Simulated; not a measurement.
# Molecular dynamics of GeH2OS

Input:

```yaml
crystal:
  periodic: [false, false, false]
  atoms:
    - { symbol: O, position_ang: [-1.311517, -0.692624, 0.375396] }
    - { symbol: Ge, position_ang: [-0.123563, 0.637451, 0.33663] }
    - { symbol: S, position_ang: [1.850849, 0.051116, -0.208965] }
    - { symbol: H, position_ang: [-0.885438, -1.559193, 0.312826] }
    - { symbol: H, position_ang: [0.519668, 1.489649, -0.857286] }
basis:
  gaussian: { orbitals: def2-SVPD }
hamiltonian:
  xc: r2scanh
md:
  timestep: 0.5
  n_steps: 200
  ensemble: nve
  temperature: 100.0
  initial_velocities: maxwell_boltzmann
  seed: 5678
```

Launched with:

```bash
$ dft run input.yaml --threads 2 --pin off --max-ram 3072MiB --backend cpu --events-out ev --progress --plain --runs-dir out
```

It starts at the highest image of a converged band, a first-order saddle point between two minima.

Output, in part (one step line in 3, the closing report, with atoms numbered from 0):

```
md step     0: t =     0.00 fs  T =   100.0 K  F+E_penalty+E_count = -69418.04509855 eV  E_kin = 0.038778 eV  conserved = -69418.00632055 eV  (28 SCF iters)
md step     3: t =     1.50 fs  T =    83.1 K  F+E_penalty+E_count = -69418.03833880 eV  E_kin = 0.032206 eV  conserved = -69418.00613278 eV  (29 SCF iters)
md step     6: t =     3.00 fs  T =    78.3 K  F+E_penalty+E_count = -69418.03649894 eV  E_kin = 0.030380 eV  conserved = -69418.00611932 eV  (28 SCF iters)
md step     9: t =     4.50 fs  T =    90.5 K  F+E_penalty+E_count = -69418.04140998 eV  E_kin = 0.035112 eV  conserved = -69418.00629817 eV  (30 SCF iters)
md step    12: t =     6.00 fs  T =    78.1 K  F+E_penalty+E_count = -69418.03635335 eV  E_kin = 0.030274 eV  conserved = -69418.00607925 eV  (29 SCF iters)
md step    15: t =     7.50 fs  T =    95.3 K  F+E_penalty+E_count = -69418.04306272 eV  E_kin = 0.036954 eV  conserved = -69418.00610872 eV  (29 SCF iters)
md step    18: t =     9.00 fs  T =   138.9 K  F+E_penalty+E_count = -69418.06008804 eV  E_kin = 0.053871 eV  conserved = -69418.00621700 eV  (28 SCF iters)
md step    21: t =    10.50 fs  T =   186.0 K  F+E_penalty+E_count = -69418.07809050 eV  E_kin = 0.072134 eV  conserved = -69418.00595687 eV  (28 SCF iters)
md step    24: t =    12.00 fs  T =   308.1 K  F+E_penalty+E_count = -69418.12543809 eV  E_kin = 0.119474 eV  conserved = -69418.00596372 eV  (28 SCF iters)
md step    27: t =    13.50 fs  T =   512.4 K  F+E_penalty+E_count = -69418.20474003 eV  E_kin = 0.198714 eV  conserved = -69418.00602578 eV  (28 SCF iters)
md step    30: t =    15.00 fs  T =   796.8 K  F+E_penalty+E_count = -69418.31475264 eV  E_kin = 0.308972 eV  conserved = -69418.00578015 eV  (30 SCF iters)
md step    33: t =    16.50 fs  T =  1226.8 K  F+E_penalty+E_count = -69418.48176669 eV  E_kin = 0.475734 eV  conserved = -69418.00603284 eV  (32 SCF iters)
md step    36: t =    18.00 fs  T =  1748.0 K  F+E_penalty+E_count = -69418.68413442 eV  E_kin = 0.677837 eV  conserved = -69418.00629774 eV  (31 SCF iters)
md step    39: t =    19.50 fs  T =  2292.6 K  F+E_penalty+E_count = -69418.89544127 eV  E_kin = 0.889029 eV  conserved = -69418.00641268 eV  (31 SCF iters)
md step    42: t =    21.00 fs  T =  2832.6 K  F+E_penalty+E_count = -69419.10528027 eV  E_kin = 1.098440 eV  conserved = -69418.00684044 eV  (31 SCF iters)
md step    45: t =    22.50 fs  T =  3263.1 K  F+E_penalty+E_count = -69419.27242747 eV  E_kin = 1.265358 eV  conserved = -69418.00706953 eV  (30 SCF iters)
md step    48: t =    24.00 fs  T =  3540.2 K  F+E_penalty+E_count = -69419.37972870 eV  E_kin = 1.372833 eV  conserved = -69418.00689529 eV  (27 SCF iters)
md step    51: t =    25.50 fs  T =  3721.5 K  F+E_penalty+E_count = -69419.45017452 eV  E_kin = 1.443108 eV  conserved = -69418.00706622 eV  (27 SCF iters)
md step    54: t =    27.00 fs  T =  3786.1 K  F+E_penalty+E_count = -69419.47517307 eV  E_kin = 1.468180 eV  conserved = -69418.00699344 eV  (27 SCF iters)
md step    57: t =    28.50 fs  T =  3762.8 K  F+E_penalty+E_count = -69419.46591818 eV  E_kin = 1.459131 eV  conserved = -69418.00678673 eV  (27 SCF iters)
md step    60: t =    30.00 fs  T =  3711.5 K  F+E_penalty+E_count = -69419.44613004 eV  E_kin = 1.439228 eV  conserved = -69418.00690177 eV  (27 SCF iters)
md step    63: t =    31.50 fs  T =  3603.0 K  F+E_penalty+E_count = -69419.40398630 eV  E_kin = 1.397168 eV  conserved = -69418.00681869 eV  (27 SCF iters)
md step    66: t =    33.00 fs  T =  3452.3 K  F+E_penalty+E_count = -69419.34532046 eV  E_kin = 1.338738 eV  conserved = -69418.00658216 eV  (27 SCF iters)
md step    69: t =    34.50 fs  T =  3303.7 K  F+E_penalty+E_count = -69419.28778167 eV  E_kin = 1.281098 eV  conserved = -69418.00668367 eV  (27 SCF iters)
md step    72: t =    36.00 fs  T =  3133.2 K  F+E_penalty+E_count = -69419.22141141 eV  E_kin = 1.215007 eV  conserved = -69418.00640410 eV  (30 SCF iters)
md step    75: t =    37.50 fs  T =  3010.7 K  F+E_penalty+E_count = -69419.17370933 eV  E_kin = 1.167500 eV  conserved = -69418.00620887 eV  (30 SCF iters)
md step    78: t =    39.00 fs  T =  2981.1 K  F+E_penalty+E_count = -69419.16248000 eV  E_kin = 1.156014 eV  conserved = -69418.00646561 eV  (28 SCF iters)
md step    81: t =    40.50 fs  T =  2963.3 K  F+E_penalty+E_count = -69419.15558387 eV  E_kin = 1.149093 eV  conserved = -69418.00649115 eV  (30 SCF iters)
md step    84: t =    42.00 fs  T =  2929.7 K  F+E_penalty+E_count = -69419.14264746 eV  E_kin = 1.136072 eV  conserved = -69418.00657505 eV  (29 SCF iters)
md step    87: t =    43.50 fs  T =  2852.4 K  F+E_penalty+E_count = -69419.11293462 eV  E_kin = 1.106085 eV  conserved = -69418.00684916 eV  (27 SCF iters)
md step    90: t =    45.00 fs  T =  2686.4 K  F+E_penalty+E_count = -69419.04833156 eV  E_kin = 1.041749 eV  conserved = -69418.00658290 eV  (27 SCF iters)
md step    93: t =    46.50 fs  T =  2524.1 K  F+E_penalty+E_count = -69418.98526668 eV  E_kin = 0.978788 eV  conserved = -69418.00647901 eV  (27 SCF iters)
md step    96: t =    48.00 fs  T =  2403.3 K  F+E_penalty+E_count = -69418.93857696 eV  E_kin = 0.931952 eV  conserved = -69418.00662516 eV  (27 SCF iters)
md step    99: t =    49.50 fs  T =  2271.4 K  F+E_penalty+E_count = -69418.88731127 eV  E_kin = 0.880814 eV  conserved = -69418.00649738 eV  (30 SCF iters)
md step   102: t =    51.00 fs  T =  2126.5 K  F+E_penalty+E_count = -69418.83124260 eV  E_kin = 0.824615 eV  conserved = -69418.00662804 eV  (30 SCF iters)
md step   105: t =    52.50 fs  T =  1930.2 K  F+E_penalty+E_count = -69418.75518987 eV  E_kin = 0.748511 eV  conserved = -69418.00667839 eV  (27 SCF iters)
md step   108: t =    54.00 fs  T =  1691.3 K  F+E_penalty+E_count = -69418.66212459 eV  E_kin = 0.655849 eV  conserved = -69418.00627603 eV  (27 SCF iters)
md step   111: t =    55.50 fs  T =  1536.3 K  F+E_penalty+E_count = -69418.60187185 eV  E_kin = 0.595755 eV  conserved = -69418.00611639 eV  (27 SCF iters)
md step   114: t =    57.00 fs  T =  1512.5 K  F+E_penalty+E_count = -69418.59272029 eV  E_kin = 0.586507 eV  conserved = -69418.00621331 eV  (27 SCF iters)
md step   117: t =    58.50 fs  T =  1590.2 K  F+E_penalty+E_count = -69418.62271686 eV  E_kin = 0.616651 eV  conserved = -69418.00606543 eV  (28 SCF iters)
md step   120: t =    60.00 fs  T =  1796.1 K  F+E_penalty+E_count = -69418.70275076 eV  E_kin = 0.696497 eV  conserved = -69418.00625401 eV  (27 SCF iters)
md step   123: t =    61.50 fs  T =  2084.8 K  F+E_penalty+E_count = -69418.81492714 eV  E_kin = 0.808449 eV  conserved = -69418.00647791 eV  (27 SCF iters)
md step   126: t =    63.00 fs  T =  2405.9 K  F+E_penalty+E_count = -69418.93932746 eV  E_kin = 0.932973 eV  conserved = -69418.00635448 eV  (27 SCF iters)
md step   129: t =    64.50 fs  T =  2798.8 K  F+E_penalty+E_count = -69419.09181844 eV  E_kin = 1.085308 eV  conserved = -69418.00651093 eV  (27 SCF iters)
md step   132: t =    66.00 fs  T =  3222.8 K  F+E_penalty+E_count = -69419.25655370 eV  E_kin = 1.249740 eV  conserved = -69418.00681363 eV  (27 SCF iters)
md step   135: t =    67.50 fs  T =  3585.1 K  F+E_penalty+E_count = -69419.39707470 eV  E_kin = 1.390225 eV  conserved = -69418.00684980 eV  (27 SCF iters)
md step   138: t =    69.00 fs  T =  3843.8 K  F+E_penalty+E_count = -69419.49769821 eV  E_kin = 1.490532 eV  conserved = -69418.00716576 eV  (27 SCF iters)
md step   141: t =    70.50 fs  T =  3906.8 K  F+E_penalty+E_count = -69419.52224856 eV  E_kin = 1.514966 eV  conserved = -69418.00728230 eV  (27 SCF iters)
md step   144: t =    72.00 fs  T =  3744.9 K  F+E_penalty+E_count = -69419.45928553 eV  E_kin = 1.452215 eV  conserved = -69418.00707065 eV  (27 SCF iters)
md step   147: t =    73.50 fs  T =  3412.4 K  F+E_penalty+E_count = -69419.33039315 eV  E_kin = 1.323271 eV  conserved = -69418.00712174 eV  (27 SCF iters)
md step   150: t =    75.00 fs  T =  2893.8 K  F+E_penalty+E_count = -69419.12907754 eV  E_kin = 1.122171 eV  conserved = -69418.00690642 eV  (27 SCF iters)
md step   153: t =    76.50 fs  T =  2252.6 K  F+E_penalty+E_count = -69418.87983371 eV  E_kin = 0.873530 eV  conserved = -69418.00630340 eV  (27 SCF iters)
md step   156: t =    78.00 fs  T =  1653.8 K  F+E_penalty+E_count = -69418.64754686 eV  E_kin = 0.641319 eV  conserved = -69418.00622742 eV  (28 SCF iters)
md step   159: t =    79.50 fs  T =  1158.2 K  F+E_penalty+E_count = -69418.45501637 eV  E_kin = 0.449143 eV  conserved = -69418.00587382 eV  (28 SCF iters)
md step   162: t =    81.00 fs  T =   877.1 K  F+E_penalty+E_count = -69418.34580605 eV  E_kin = 0.340134 eV  conserved = -69418.00567188 eV  (28 SCF iters)
md step   165: t =    82.50 fs  T =   872.4 K  F+E_penalty+E_count = -69418.34417334 eV  E_kin = 0.338299 eV  conserved = -69418.00587418 eV  (31 SCF iters)
md step   168: t =    84.00 fs  T =  1090.0 K  F+E_penalty+E_count = -69418.42840014 eV  E_kin = 0.422665 eV  conserved = -69418.00573539 eV  (28 SCF iters)
md step   171: t =    85.50 fs  T =  1538.9 K  F+E_penalty+E_count = -69418.60276408 eV  E_kin = 0.596762 eV  conserved = -69418.00600245 eV  (27 SCF iters)
md step   174: t =    87.00 fs  T =  2132.4 K  F+E_penalty+E_count = -69418.83349535 eV  E_kin = 0.826902 eV  conserved = -69418.00659370 eV  (30 SCF iters)
md step   177: t =    88.50 fs  T =  2718.0 K  F+E_penalty+E_count = -69419.06076512 eV  E_kin = 1.053996 eV  conserved = -69418.00676928 eV  (30 SCF iters)
md step   180: t =    90.00 fs  T =  3253.1 K  F+E_penalty+E_count = -69419.26851210 eV  E_kin = 1.261472 eV  conserved = -69418.00704015 eV  (27 SCF iters)
md step   183: t =    91.50 fs  T =  3665.7 K  F+E_penalty+E_count = -69419.42874849 eV  E_kin = 1.421498 eV  conserved = -69418.00725029 eV  (27 SCF iters)
md step   186: t =    93.00 fs  T =  3878.2 K  F+E_penalty+E_count = -69419.51113842 eV  E_kin = 1.503890 eV  conserved = -69418.00724892 eV  (27 SCF iters)
md step   189: t =    94.50 fs  T =  3873.2 K  F+E_penalty+E_count = -69419.50940468 eV  E_kin = 1.501950 eV  conserved = -69418.00745490 eV  (30 SCF iters)
md step   192: t =    96.00 fs  T =  3640.1 K  F+E_penalty+E_count = -69419.41893547 eV  E_kin = 1.411544 eV  conserved = -69418.00739132 eV  (27 SCF iters)
md step   195: t =    97.50 fs  T =  3252.6 K  F+E_penalty+E_count = -69419.26841499 eV  E_kin = 1.261278 eV  conserved = -69418.00713740 eV  (27 SCF iters)
md step   198: t =    99.00 fs  T =  2802.4 K  F+E_penalty+E_count = -69419.09388362 eV  E_kin = 1.086731 eV  conserved = -69418.00715214 eV  (27 SCF iters)
md step   200: t =   100.00 fs  T =  2461.3 K  F+E_penalty+E_count = -69418.96153628 eV  E_kin = 0.954450 eV  conserved = -69418.00708616 eV  (28 SCF iters)
Total energy: -69418.96155074 eV, -2551.0997831276 hartree
Atom 0 at    -1.553361    -0.518423     0.334999 Å, force     2.851697     0.392067     1.055711 eV/Å
Atom 1 at    -0.050766     0.549228     0.288732 Å, force    -2.054607     2.084419    -1.114143 eV/Å
Atom 2 at     1.829123     0.132998    -0.121454 Å, force     2.021435    -1.350077     0.003001 eV/Å
Atom 3 at    -0.935392    -1.164183     0.778553 Å, force    -1.754824    -0.645953    -0.444916 eV/Å
Atom 4 at    -0.146128     2.082176    -0.013963 Å, force    -1.063702    -0.480456     0.500346 eV/Å
Dipole moment:    -0.237888     0.114663     0.233811 e Å
```

The run went to its last step. The conserved energy stayed within 0.23 meV per atom of its start (net change -0.15 meV per atom), so the integration is sound. The system heated up, since it started high on the potential surface and ran downhill. A run of 0.1 ps of so small a system gives no equilibrium averages. The orbitals stay closed-shell, which can raise the energy where a bond breaks towards radicals; this wasn't checked here.

The step under study would form Ge2–H5 and break S3–H5. These pairs go: Ge2–H5 1.60 → 1.57 Å, S3–H5 2.06 → 2.78 Å. In the last frame they stand as after the step (other bonds may differ from the relaxed reactants and products). It ends as one piece, GeH2OS. Pairs count as bonded within 1.25 times the sum of covalent radii (0.12 Å more for H–H).

Last frame:

```xyz
5
Properties=species:S:1:pos:R:3
O -1.553 -0.518 0.335
Ge -0.051 0.549 0.289
S 1.829 0.133 -0.121
H -0.935 -1.164 0.779
H -0.146 2.082 -0.014
```

The run took 9.5 min on 2 threads of Arm Neoverse V2, with other jobs on the host, peak memory 0.24 GiB.
